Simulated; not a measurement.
A set of 12 reactions (substitution), with CCSD(T)/CBS values in kJ/mol:

```csv
reaction,ΔE
`CCC(C)(CC)CC` + `[SH][Ge][SH]` → `C[S][Ge][SH]` + `CCC(CC)CC`,17.2
`CCC(C)C(C)C` + `C[S][Ge][OH]` → `C[O][Ge][S]C` + `CCCC(C)C`,58.2
`BC[SiH2]CF` + `OCO` → `BCOCO` + `FC[SiH3]`,106.4
`CC(O)NC=O` + `B[SeH]` → `B[Se]C(C)O` + `NC=O`,-9.8
`C[N](C)[Hf]([F])([F])[F]` + `O[Si](O)(O)O` → `CO[Si](O)(O)O` + `C[NH][Hf]([F])([F])[F]`,41.0
`CC(C)[O][Sn][O]C(C)C` + CH₃NH₂ → `CNC(C)C` + `CC(C)[O][Sn][OH]`,-3.0
`CC(C)[O][Sn][O]C(C)C` + `[NH2][Ga]([Cl])[Cl]` → `CC(C)[NH][Ga]([Cl])[Cl]` + `CC(C)[O][Sn][OH]`,0.7
`[CH3][GeH]([Cl])[Cl]` + `BNB` → `BN(B)C` + `[Cl][GeH2][Cl]`,85.1
`C=NCC` + `[Li][SH]` → `[Li][S]C` + `C=NC`,46.9
`O=C=NCF` + `OCCCF` → `FCCCOCF` + `N=C=O`,-20.6
`CC(Cl)CF` + H–F → `CC(F)Cl` + `CF`,55.0
`C[Se]B(C)F` + `N=C(N)O` → `CNC(=N)O` + `C[Se]BF`,75.1
```

Calculated with an electronic-structure code (gas phase, PBE0-D4/def2-TZVP geometries, no zero-point term in ΔE). CBS: MP2 limit from def2 TZ/QZ plus the TZ coupled-cluster correction, frozen cores. This one scheme is used for every species. Functionals use def2-TZVPP. B3LYP here is the variant with VWN-RPA as its local correlation; programs differ in this. Elements past krypton have def2 core potentials. For Ga, Ge, Hf, Li, Se, Sn outer-core shells are correlated without core-valence functions, which leaves a few kJ/mol of doubt a bond. Scalar relativity is left out up to krypton. Each species was taken in one conformer, which may not be the lowest.

Problem. Give the mean, mean absolute and largest difference (level minus CCSD(T)/CBS, kJ/mol) for: PBE-D4, r2SCAN-D4, PBE0-D4, B3LYP-D4, B2PLYP, r2SCAN, PBE0, B3LYP, HF/def2-TZVPP, MP2/def2-TZVPP, SCS-MP2/def2-TZVPP, CCSD/def2-TZVPP, SCS-MP2/def2-QZVPP, HF/CBS(def2). (Estimate.)

Solution. The calculation gave: 
```json
{"level": "PBE-D4", "mean": "-4.9", "mean absolute": "5.0", "largest": "-16.0"}
{"level": "r2SCAN-D4", "mean": "-2.5", "mean absolute": "4.0", "largest": "-17.4"}
{"level": "PBE0-D4", "mean": "-2.5", "mean absolute": "3.1", "largest": "-10.8"}
{"level": "B3LYP-D4", "mean": "-5.0", "mean absolute": "5.6", "largest": "-18.1"}
{"level": "B2PLYP", "mean": "-4.0", "mean absolute": "4.8", "largest": "-15.7"}
{"level": "r2SCAN", "mean": "-3.1", "mean absolute": "4.3", "largest": "-18.9"}
{"level": "PBE0", "mean": "-3.9", "mean absolute": "4.9", "largest": "-15.4"}
{"level": "B3LYP", "mean": "-7.2", "mean absolute": "8.6", "largest": "-26.5"}
{"level": "HF/def2-TZVPP", "mean": "-5.4", "mean absolute": "11.4", "largest": "-26.6"}
{"level": "MP2/def2-TZVPP", "mean": "2.1", "mean absolute": "3.3", "largest": "7.2"}
{"level": "SCS-MP2/def2-TZVPP", "mean": "-0.8", "mean absolute": "1.7", "largest": "-3.9"}
{"level": "CCSD/def2-TZVPP", "mean": "-0.3", "mean absolute": "2.4", "largest": "6.2"}
{"level": "SCS-MP2/def2-QZVPP", "mean": "-0.7", "mean absolute": "1.3", "largest": "3.4"}
{"level": "HF/CBS(def2)", "mean": "-5.7", "mean absolute": "11.6", "largest": "-26.9"}
```

The largest T1 diagnostic in the set is 0.018, for `N=C=O` (customary mark 0.02).

CCSD(T)/CBS is a level of theory with its own doubt, and the functionals carry their triple-zeta basis error, so these figures describe this set and don't rank the functionals.

Wall-clock times of runs on species here (2 to 26 atoms): PBE-D4/def2-TZVPP single point (46 runs), 0.2 to 8.5 s each on 2 to 6 threads, plus one NVIDIA H100 GPU for 9 of the runs; B3LYP-D4/def2-TZVPP single point (46 runs), 0.25 to 20 s each on 2 to 6 threads, plus one NVIDIA H100 GPU for 9 of the runs; r2SCAN-D4/def2-TZVPP single point (46 runs), 0.5 to 12 s each on 2 to 6 threads, plus one NVIDIA H100 GPU for 9 of the runs; CCSD(T)/def2-QZVPP single point (12 runs), 0.75 s to 5.2 min each on 2 threads, plus one NVIDIA H100 GPU for 6 of the runs; PBE0-D4/def2-TZVP relaxation (46 runs), 0.76 s to 4 min each on 2 to 6 threads, plus one NVIDIA H100 GPU for 11 of the runs; PBE0-D4/def2-TZVP vibrational analysis (30 runs), 1.2 s to 5.4 min each on 2 to 4 threads, plus one NVIDIA H100 GPU for 2 of the runs. They ran on various AMD EPYC, Arm Neoverse and Intel Xeon processors (where recorded). Some hosts and some GPUs were shared with other jobs. The program was a development build.
